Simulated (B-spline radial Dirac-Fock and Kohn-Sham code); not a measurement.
# Core-level shifts of nobelium with charge state

The computed values come from an atomic code on a B-spline grid: Dirac-Fock ΔSCF + Breit + QED. Each ion is free and in its tabulated ground configuration. No correlation.

Reference: No⁴⁸⁺, [Kr] 4d10 4f8, with L2 30406.9 eV, M2 9343.4 eV, M3 7799.6 eV, M4 7132.6 eV, N1 4045.3 eV, Kα1 (K-L3) 127371.5 eV, Kβ1 (K-M3) 143568.4 eV, Lℓ (L3-M1) 14212.9 eV. Shifts from it, in eV (a dash: the subshell is empty, belongs to an open shell averaged over j, or its hole state is left out as unreliable):

| ion | configuration | L2 | M2 | M3 | M4 | N1 | Kα1 | Kβ1 | Lℓ |
| --- | --- | --- | --- | --- | --- | --- | --- | --- | --- |
| No⁴⁹⁺ | [Kr] 4d10 4f7 | +99.5 | +99.6 | +98.1 | +99.0 | +83.3 | -2.11 | -0.13 | +0.72 |
| No⁵⁰⁺ | [Kr] 4d10 4f6 | +200.5 | +200.5 | +197.5 | +199.4 | +167.4 | -4.26 | -0.11 | +1.57 |
| No⁵¹⁺ | [Kr] 4d10 4f5 | +303.0 | +302.7 | +298.2 | +301.1 | +252.3 | -6.46 | +0.05 | +2.56 |
| No⁵²⁺ | [Kr] 4d10 4f4 | +406.9 | +406.3 | +400.1 | +404.2 | +338.0 | -8.70 | +0.38 | +3.70 |
| No⁵³⁺ | [Kr] 4d10 4f3 | +512.2 | +511.2 | +503.3 | +508.5 | +424.6 | -10.99 | +0.87 | +4.98 |
| No⁵⁴⁺ | [Kr] 4d10 4f2 | +619.0 | +617.5 | +607.7 | +614.2 | +511.9 | -13.31 | +1.53 | +6.42 |
| No⁵⁵⁺ | [Kr] 4d10 4f1 | +727.3 | +725.1 | +713.4 | +721.2 | +600.0 | -15.68 | +2.37 | +8.02 |
| No⁵⁶⁺ | [Kr] 4d10 | +837.0 | +833.9 | +820.3 | +829.5 | +688.9 | -18.10 | +3.39 | +9.79 |
| No⁵⁷⁺ | [Kr] 4d9 | +953.4 | +939.1 | +922.7 | +934.3 | +772.9 | -15.96 | +18.30 | +20.87 |
| No⁵⁸⁺ | [Kr] 4d8 | +1071.0 | +1045.2 | +1025.9 | – | +857.4 | -13.73 | +33.58 | +32.22 |

Over this range L2 (2p1/2) moves by +1071.0 eV and Kα1 by -13.7 eV: a line is a difference of two levels that shift in the same direction.
